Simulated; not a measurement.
Q: All-electron atom: Pu13+ in [Hg] 6p1. All-electron calculation, scalar-relativistic Kohn-Sham, PBE, spin-polarised, spherical densities, finite nucleus; open shells are filled with parallel spins first (spin-orbit coupling, left out, can overturn this in heavy ions); Fermi nuclear charge, rms radius 5.8948 fm. Program: a radial shooting solver on a logarithmic mesh with Libxc functionals. Some entries of the table are withheld. Estimate them.

| orbital | occ. | eigenvalue (hartree) | r(max) (bohr) | <1/r> (bohr^-1) |
|---|---|---|---|---|
| 1s up | 1 | -4498.104 | 0.007817 | 127.4 |
| 1s down | 1 | -4498.101 | 0.007817 | 127.4 |
| 2s up | 1 | -854.7845 | 0.04673 | 30.06 |
| 2s down | 1 | -854.7831 | 0.04673 | 30.06 |
| 2p up | 3 | -706.7239 | 0.04016 | 24.83 |
| 2p down | 3 | -706.7217 | 0.04016 | 24.83 |
| 3s up | 1 | -223.5134 | 0.1324 | 11.06 |
| 3s down | 1 | -223.5116 | 0.1324 | 11.06 |
| 3p up | 3 | -182.6009 | 0.1357 | 9.598 |
| 3p down | 3 | -182.5990 | 0.1357 | 9.598 |
| 3d up | 5 | -148.1433 | 0.1110 | 8.882 |
| 3d down | 5 | -148.1414 | 0.1110 | 8.882 |
| 4s up | 1 | -63.71380 | 0.2944 | 4.840 |
| 4s down | 1 | -63.71095 | 0.2944 | 4.840 |
| 4p up | 3 | -50.33906 | 0.3155 | 4.238 |
| 4p down | 3 | -50.33606 | 0.3155 | 4.238 |
| 4d up | 5 | -37.24669 | 0.3183 | 3.830 |
| 4d down | 5 | -37.24342 | 0.3183 | 3.830 |
| 4f up | 7 | -23.53576 | 0.2751 | 3.492 |
| 4f down | 7 | -23.53240 | 0.2751 | 3.492 |
| 5s up | 1 | -20.40688 | 0.6064 | 2.218 |
| 5s down | 1 | -20.39923 | 0.6065 | 2.218 |
| 5p up | 3 | -16.14849 | 0.6724 | 1.924 |
| 5p down | 3 | -16.14000 | 0.6725 | 1.925 |
| 5d up | 5 | -11.70160 | 0.7496 | 1.642 |
| 5d down | 5 | -11.68830 | 0.7494 | 1.644 |
| 6s up | 1 | -8.73924 | 1.199 | 1.096 |
| 6s down | 1 | -8.68869 | 1.196 | 1.099 |
| 5f up | 0 | (1) | 0.8859 | 1.287 |
| 5f down | 0 | (2) | 0.8832 | 1.293 |
| 6p up | 1 | -7.32124 | 1.353 | 0.9599 |
| 6p down | 0 | -7.26636 | 1.352 | 0.9600 |
| 7s up | 0 | -4.91290 | 2.127 | 0.6493 |
| 7s down | 0 | -4.87161 | 2.123 | 0.6506 |

A: 
(1) 5f up eigenvalue (hartree): -7.39735
(2) 5f down eigenvalue (hartree): -7.36996

Timing: the run behind this took 0.31 s on one thread (processor not recorded).
